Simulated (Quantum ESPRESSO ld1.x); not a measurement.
Task: Coherent X-ray form factor from a spherical all-electron density. All-electron calculation, Dirac Kohn-Sham, revPBE, spin-unpolarised, spherical densities, point nucleus. Program: ld1.x of Quantum ESPRESSO 7.5.

sin(theta)/lambda (1/angstrom),f0 (electrons)
0.05,98.057
0.1,95.397
0.15,91.460
0.2,86.782
0.25,81.847
0.3,77.003
0.4,68.281
0.5,61.105
0.6,55.247
0.8,46.278
1,39.701
1.25,33.458
1.5,28.437
2,20.773

The species is in the configuration that NIST lists as its ground one. Which atom or ion scatters so?

Result: The mendelevium ion Md2+, [Rn] 5f13. Extrapolating in s^2 from the first two rows gives f0(0) = 98.9, near the electron count 99; among species with that count, the fall with angle is slower the higher Z, and the table is that of Z = 101; from so few rows the species is fixed only to a neighbour or two.

The run behind this took 1.9 s (wall time) on one thread (processor not recorded).
